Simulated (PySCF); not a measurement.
Choosing a molecule for a target property.

Species are written as SMILES; each is one conformer at its optimised geometry, gas phase, non-relativistic unless stated. Electronic properties by PySCF.

The conformers computed, where there is a choice (atom-mapped SMILES and torsion angles):
- `[F:1][C:2]([F:3])([F:4])[C@@H:5]1[CH2:6][Si@H:7]1[Br:8]`: F1–C2–C5–C6 49°
- `[CH3:1][N:2]([CH:3]=[O:4])[C:5]([CH3:6])([CH3:7])[CH3:8]`: C1–N2–C3–O4 0°, C1–N2–C5–C6 0°
- `[CH2:1]=[CH:2]/[CH:3]=[CH:4]\[CH3:5]`: C1–C2–C3–C4 180°

Task: Wanted: dipole moment below 1.7 D (wB97X-D/def2-SVPD) and HOMO energy above -9 eV (wB97X-D/def2-SVPD), at PBE0-D3(BJ)/def2-SVP geometries. Which candidate meets both?
A. `FC(F)(F)[C@@H]1C[Si@H]1Br`
B. `CC(N(C=O)C)(C)C`
C. `[H]/N=C\C#N`
D. `C=C/C=C\C`

Result: D. Computed values:
```csv
species,dipole moment,HOMO energy
C=C/C=C\C,0.58 D,-8.24 eV
[H]/N=C\C#N,1.44 D,-11.08 eV
FC(F)(F)[C@@H]1C[Si@H]1Br,1.90 D,-9.55 eV
CC(N(C=O)C)(C)C,4.50 D,-8.82 eV
```

Timing: 4 timed runs behind this (TDDFT wB97X-D/def2-SVPD; inputs of 6 to 21 atoms) needed 16 to 85 s of wall time each, on one thread of Arm Neoverse V1 (where recorded). Some hosts were shared with other jobs, which can slow a run.
